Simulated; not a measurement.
The numbers below are computed, except where a source is named.
Question: Level of theory: scalar-relativistic Kohn-Sham, BLYP, spin-polarised, spherical densities, point nucleus; open shells are filled with parallel spins first (spin-orbit coupling, left out, can overturn this in heavy ions) (a radial shooting solver on a logarithmic mesh with Libxc functionals). Each species is in its NIST ground configuration. Rank Pa3+, Ra3+, At3+, Po3+, Bi3+, Th3+, Ac3+, Pb3+, U3+, Fr3+, Rn3+, Tl3+ by mean radius of the outermost orbital (bohr), largest first.

Answer: Po3+ 2.37, At3+ 2.26, Rn3+ 2.16, Pb3+ 2.10, Fr3+ 2.09, Bi3+ 2.02, Ra3+ 2.00, Ac3+ 1.93, Th3+ 1.88, Pa3+ 1.83, U3+ 1.80, Tl3+ 1.34.

Time and hardware: 24 timed runs behind this took 0.31 to 0.4 s of wall time each (median 0.35 s), on one thread (processor not recorded).
